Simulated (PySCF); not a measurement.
Compound: (Me2In-mu-CCH)2, C₈H₁₄In₂.
Bonds: In1–C2, In1–C3, In1–C4, In1–C9, C4–C5, C4–In6, In6–C7, In6–C8, In6–C9, C9–C10. Hydrogens: H11, H12, H13 on C2; H14, H15, H16 on C3; H17 on C5; H18, H19, H20 on C7; H21, H22, H23 on C8; H24 on C10.

The closed-shell ground state was solved at several levels (PySCF, density fitting, gas phase). Geometry: PBE0-D3(BJ)/def2-SVP, one conformer, isolated molecule. Atoms past krypton carry effective core potentials; spin–orbit coupling is left out.

```
                          level  basis functions  total energy (Eh)  HOMO (eV)  LUMO (eV)  gap (eV)  dipole (D)
            CAM-B3LYP/def2-SVPD              336          -692.9387      -8.44      -0.05      8.39        0.19
PBE0/pcSseg-1 (def2-TZVP on In)              306          -692.9880      -7.11      -0.95      6.16        0.19
```

(1) What might B3LYP/pcSseg-1 (def2-TZVP on In) (306 basis functions) give for the same quantities?

(2) Over all these levels, which gives the widest orbital gap and which the narrowest?

(3) How far do the dipole and the HOMO energy spread over the levels?

## Answers

(1) Total energy -693.5358 Eh, HOMO -6.88 eV, LUMO -1.15 eV, gap 5.73 eV, dipole 0.18 D.

(2) CAM-B3LYP/def2-SVPD (range-separated hybrid) has the widest, 8.39 eV, and B3LYP/pcSseg-1 (def2-TZVP on In) (global hybrid, 20 % exact exchange) the narrowest, 5.73 eV. Functional and basis both differ between the two, so the spread mixes both effects.

(3) The dipole runs from 0.18 to 0.19 D (mean 0.18 D) and the HOMO from -8.44 to -6.88 eV.

Wall time of the runs with 24 atoms in the input: B3LYP/pcSseg-1 In:def2-TZVP NMR shielding, 31 s; PBE0/pcSseg-1 In:def2-TZVP NMR shielding, 44 s; TDDFT CAM-B3LYP/def2-SVPD, 76 s. They ran on 2 threads of AMD EPYC 9R45. The times give a sense of scale, and aren't a controlled comparison. The hosts were shared with other jobs.
